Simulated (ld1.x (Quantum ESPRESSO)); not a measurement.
What one change does to a pseudopotential (Rn (Z = 86), TM)

- Element: Rn (Z = 86)
- Generator: ld1.x (Quantum ESPRESSO) 7.5
- Type: norm-conserving Troullier–Martins (Kleinman–Bylander form)
- Functional: PBEsol
- Relativity: scalar-relativistic
- Frozen core: [Xe] 4f14 5d10
- Valence charge: 8
- Reference configuration: 6s2 6p4 (charge +2)
- Partial waves: 6s (bound): rc 1.35 bohr; 6p (bound): rc 1.65 bohr; 6d channel at 0.5 Ry: rc 1.75 bohr
- Local potential: the d channel
- Core correction: none

All-electron outer shells of the reference configuration (PBEsol, scalar-relativistic, ld1.x):

```csv
shell,level (eV),outermost node (bohr),outermost maximum (bohr)
6s,-40.63,0.90,1.62
6p,-25.01,1.04,1.98
```

Change: core correction a·sin(br)/r model core inside 0.96 bohr.

Cutoffs: the cutoffs (Ry, on a coarse ladder) from which the occupation-weighted sum of valence levels, in a spherical-Bessel basis at the reference potential, stays within 10 and 1 mRy of its value at 400 Ry; they do not see the model core or the augmentation charge, which bear on the density cutoff. Errors are all-electron minus pseudo energies relative to the spin-unpolarised reference configuration.

Task: How do hardness, ghosts and transferability respond?

Result: The potential gets neither clearly harder nor softer (110 Ry and 200 Ry → 110 Ry and 200 Ry); both files keep a bound ghost (p, s); of the 6 tests that both files solve, the error grows in 3 and shrinks in 3 by more than 15 % and 0.3 meV (median size 14.4 → 6.8 meV). A model core, the more so a compact one, raises the density cutoff, which this test does not measure.

| quantity | base | changed |
| --- | --- | --- |
| cutoff, loose | 110 Ry | 110 Ry |
| cutoff, tight | 200 Ry | 200 Ry |
| bound ghosts | s, p | s, p |
| error for 6s2 6p6, meV [ΔE -32.21 eV] | +1.0 | -5.0 |
| error for 6s2 6p5, meV [ΔE -20.43 eV] | +5.1 | +2.1 |
| error for 6s2 6p3, meV [ΔE 29.77 eV] | -24 | -32 |
| error for 6s2 6p5.5, meV [ΔE -27.35 eV] | +3.6 | -1.2 |
| error for 6s2 6p2, meV [ΔE 69.44 eV] | -71 | -128 |
| error for 6s1 6p6, meV [ΔE -5.42 eV] | +32 | -8.5 |
| s: phases at 1.90 bohr within 0.05 rad from the reference energy up to (Ry; the scan ends near 5) | 0.7 | 0.7 |
| p: phases at 1.90 bohr within 0.05 rad from the reference energy up to (Ry; the scan ends near 5) | to the end of the scan | to the end of the scan |
| d: phases at 1.90 bohr within 0.05 rad from the reference energy up to (Ry; the scan ends near 5) | 0.9 | 0.9 |

 A true bound ghost makes a file unfit for plane-wave use even where its test errors are small: the radial tests pick states by their node count and pass the ghost by.

Cost: of two timed runs behind this, the shorter took 1.2 s of wall time and the longer 4.8 s, on one thread (processor not recorded).
